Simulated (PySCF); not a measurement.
## TDDFT excited states: C2H3AlF3N

Al(NCMe)F3, C2H3AlF3N.
SMILES: `CC#[N]->[Al]([F])([F])[F]`

Theory: PySCF 2.14.0, density-fitted response routines, TDDFT B3LYP/def2-SVPD, vertical, gas phase, core orbitals frozen in the response. Isolated species at its PBE0-D3(BJ)/def2-SVP geometry, gas phase.

Task: Predict the UV-vis stick spectrum at this level.

Result: 

```csv
state,E (eV),E (kJ/mol),λ (nm),f,"main configurations (H = HOMO, L = LUMO)"
S1,7.29,704,170.0,0.0019,H→L/L+1 (99%)
S2,7.29,704,170.0,0.0019,H→L/L+1 (99%)
S3,7.45,719,166.5,0.0000,H-2/H-1→L/L+1 (≥74%)
S4,7.53,726,164.7,0.0033,H-2/H-1→L/L+1 (≥84%)
S5,7.53,726,164.7,0.0034,H-2/H-1→L/L+1 (≥85%)
S6,7.75,748,160.0,0.095,H-2/H-1→L/L+1 (≥90%)
S7,7.90,762,156.9,0.0023,H-3→L/L+1 (≥91%)
S8,7.90,762,156.9,0.0024,H-3→L/L+1 (≥92%)
S9,7.93,765,156.3,0.0000,"H-4→L/L+1 (≥43%), H-5→L/L+1 (≥42%)"
S10,7.95,767,155.9,0.0022,"H-4→L/L+1 (≥46%), H-5→L/L+1 (≥44%)"
S11,7.98,770,155.4,0.0039,"H-5→L/L+1 (≥42%), H-4→L/L+1 (≥39%)"
S12,7.98,770,155.4,0.0039,"H-5→L/L+1 (≥41%), H-4→L/L+1 (≥40%)"
S13,8.06,778,153.8,0.0000,"H-6→L/L+1 (≥13%), H-7→L/L+1 (≥13%), H-9→L/L+1 (≥11%)"
S14,8.23,794,150.6,0.0006,"H-7→L/L+1 (≥24%), H-6→L/L+1 (≥23%), H-8→L/L+1 (≥20%)"
S15,8.23,794,150.6,0.0005,"H-7→L/L+1 (≥24%), H-6→L/L+1 (≥24%), H-8→L/L+1 (≥20%)"
```

Triplets (Tamm–Dancoff): T1 6.40 eV, H-8→L/L+1 (≥26%), H-9→L/L+1 (≥13%); T2 6.90 eV, H-2/H-1→L/L+1 (≥29%), H-9→L/L+1 (≥12%); T3 6.90 eV, H-2/H-1→L/L+1 (≥29%), H-9→L/L+1 (≥12%).

The lowest singlet level (S1/S2) comes at 170 nm (704 kJ/mol) in the vacuum ultraviolet; it is very weak. The strongest level in the table is S6 at 7.75 eV (160 nm, f = 0.095). S1/S2, S4/S5, S7/S8, S11/S12 and S14/S15 lie within about 0.01 eV of each other in each set. Löwdin shares by element: HOMO fluorine 100%; LUMO (one of a set within 0.03 eV) carbon 48%, nitrogen 37%, hydrogen 6% or more. The listed states span 0.94 eV, and the widest gap between neighbours is 0.22 eV (S5 to S6). Orbital energies (eV): HOMO-3 -10.52, HOMO-2 -10.23, HOMO-1 -10.23, HOMO -9.88, LUMO -1.76, LUMO+1 -1.76, LUMO+2 -0.93. The oscillator strengths of these states sum to 0.121; summed over the whole spectrum of an exact calculation they would give the number of electrons, 62 (Thomas–Reiche–Kuhn). No computed singlet lies in the visible range (380 to 750 nm); the lowest, at 170 nm, stands 4.03 eV above its violet end (3.26 eV). Orbitals of the list HOMO-3 to LUMO+2 that lie within 0.01 eV of each other are written together with a slash and their weights summed (≥ marks a lower bound); for degenerate orbitals outside that list single weights are arbitrary. The window holds the lowest 15 singlets.

Time: 45 s (grids of density and orbitals included); peak memory 0.81 GiB. Hardware: Intel Xeon at 2.70 GHz, one thread, no GPU, shared host.
